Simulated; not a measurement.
Input (MP2/def2-TZVP):

Input:
```yaml
crystal:
  periodic: [false, false, false]
  atoms:
    - {symbol: Zn, position_ang: [-0.34635109, -0.19918104, -0.27335905]}
    - {symbol: C, position_ang: [1.09346963, 0.62883710, 0.86302549]}
    - {symbol: H, position_ang: [1.56320467, -0.22494741, 1.34319911]}
    - {symbol: H, position_ang: [0.54464400, 1.28148225, 1.53608599]}
    - {symbol: H, position_ang: [1.72186619, 1.14587364, 0.14333342]}
basis:
  gaussian:
    orbitals: def2-TZVP
total_charge: 1
magnetization: {spin_polarized: false}
correlation: {method: mp2, electrons: outside_noble_gas}
relax: {f_tol: 0.003, max_steps: 100}
```

Output:

```
Functional definition: HF
these checks for a lower state are left out or cut short: cluster_reference
integrals: 0.05 GiB planned
819 factors; integrals over basis functions are off by at most 3.2e-4 eV
mean field: 0.22 GiB planned
mean field evaluation 1: about -49440.3612 eV, gradient 5.3e1 eV
mean field evaluation 2: about -49440.5130 eV, gradient 5.3e1 eV
mean field evaluation 4: about -49446.9315 eV, gradient 6.4e0 eV
mean field evaluation 8: about -49447.0119 eV, gradient 7.2e-1 eV
mean field evaluation 16: about -49447.0135 eV, gradient 1.5e-6 eV
mean field -49447.01352445 eV, -1817.1442306338 hartree, gradient 1.5e-6 eV, S^2 0.000000; 0 other end points of the search recorded, 0 dependent functions left out; unrestricted orbitals would lower it
10 core orbitals not correlated
reference -49447.01352445 eV, -1817.1442306338 hartree; 9, 9 occupied and 78, 78 virtual orbitals, 819 factors
densities: 0.18 GiB planned
second order -15.53989257 eV of doubles, -0.00000000 eV of singles
the calculation of the forces begins
relax step   1: F+E_penalty+E_count = -49462.55341701 eV  Δ(F+E_penalty+E_count) = +0.000e0 eV  max|allowed force component| = 5.359e-1 eV/Å  Δτ_max = 0.0000 Å  (51 SCF iters, accepted)
these checks for a lower state are left out or cut short: starts, cluster_reference, orbital_swaps, neighbouring_geometries, increment
integrals: 0.05 GiB planned
819 factors; integrals over basis functions are off by at most 3.2e-4 eV
mean field: 0.22 GiB planned
mean field -49447.00902091 eV, -1817.1440651318 hartree, gradient 3.7e-6 eV, S^2 0.000000; 0 other end points of the search recorded, 0 dependent functions left out; unrestricted orbitals would lower it
10 core orbitals not correlated
reference -49447.00902091 eV, -1817.1440651318 hartree; 9, 9 occupied and 78, 78 virtual orbitals, 819 factors
densities: 0.18 GiB planned
second order -15.55897306 eV of doubles, -0.00000000 eV of singles
the calculation of the forces begins
relax step   2: F+E_penalty+E_count = -49462.56799397 eV  Δ(F+E_penalty+E_count) = -1.458e-2 eV  max|allowed force component| = 3.019e-1 eV/Å  Δτ_max = 0.0144 Å  (51 SCF iters, accepted)
these checks for a lower state are left out or cut short: starts, cluster_reference, orbital_swaps, neighbouring_geometries, increment
integrals: 0.05 GiB planned
819 factors; integrals over basis functions are off by at most 3.2e-4 eV
mean field: 0.22 GiB planned
mean field evaluation 32: about -49446.8662 eV, gradient 7.3e-3 eV
mean field -49446.98817654 eV, -1817.1432991154 hartree, gradient 3.6e-6 eV, S^2 0.000000; 0 other end points of the search recorded, 0 dependent functions left out; unrestricted orbitals would lower it
10 core orbitals not correlated
reference -49446.98817654 eV, -1817.1432991154 hartree; 9, 9 occupied and 78, 78 virtual orbitals, 819 factors
densities: 0.18 GiB planned
second order -15.58598379 eV of doubles, -0.00000000 eV of singles
the calculation of the forces begins
relax step   3: F+E_penalty+E_count = -49462.57416033 eV  Δ(F+E_penalty+E_count) = -6.166e-3 eV  max|allowed force component| = 2.974e-2 eV/Å  Δτ_max = 0.0199 Å  (52 SCF iters, accepted)
these checks for a lower state are left out or cut short: starts, cluster_reference, orbital_swaps, neighbouring_geometries, increment
integrals: 0.05 GiB planned
819 factors; integrals over basis functions are off by at most 3.2e-4 eV
mean field: 0.22 GiB planned
mean field -49446.99188493 eV, -1817.1434353964 hartree, gradient 8.5e-6 eV, S^2 0.000000; 0 other end points of the search recorded, 0 dependent functions left out; unrestricted orbitals would lower it
10 core orbitals not correlated
reference -49446.99188493 eV, -1817.1434353964 hartree; 9, 9 occupied and 78, 78 virtual orbitals, 819 factors
densities: 0.18 GiB planned
second order -15.58234411 eV of doubles, -0.00000000 eV of singles
the calculation of the forces begins
relax step   4: F+E_penalty+E_count = -49462.57422904 eV  Δ(F+E_penalty+E_count) = -6.871e-5 eV  max|allowed force component| = 2.562e-3 eV/Å  Δτ_max = 0.0032 Å  (39 SCF iters, accepted)
these checks for a lower state are left out or cut short: cluster_reference
integrals: 0.05 GiB planned
819 factors; integrals over basis functions are off by at most 3.2e-4 eV
mean field: 0.22 GiB planned
mean field evaluation 64: about -49446.9919 eV, gradient 4.6e-3 eV
mean field -49446.99188493 eV, -1817.1434353964 hartree, gradient 8.5e-6 eV, S^2 0.000000; 1 other end points of the search recorded, 0 dependent functions left out; unrestricted orbitals would lower it
10 core orbitals not correlated
reference -49446.99188493 eV, -1817.1434353964 hartree; 9, 9 occupied and 78, 78 virtual orbitals, 819 factors
densities: 0.18 GiB planned
second order -15.58234411 eV of doubles, -0.00000000 eV of singles
the calculation of the forces begins
Total energy: -49462.57422904 eV, -1817.7160759801 hartree
Atom 0 at    -0.324053    -0.186358    -0.255760 Å, force     0.002562     0.001473     0.002022 eV/Å
Atom 1 at     1.071689     0.616312     0.845835 Å, force     0.002044     0.001176     0.001613 eV/Å
Atom 2 at     1.561468    -0.219812     1.341231 Å, force    -0.001273    -0.001759    -0.000905 eV/Å
Atom 3 at     0.548466     1.278396     1.533065 Å, force    -0.002204    -0.000383    -0.000729 eV/Å
Atom 4 at     1.719263     1.143527     0.147914 Å, force    -0.001128    -0.000507    -0.002001 eV/Å
Dipole moment:    -0.244026    -0.140336    -0.192599 e Å
Checks for a lower state left out: cluster_reference
```
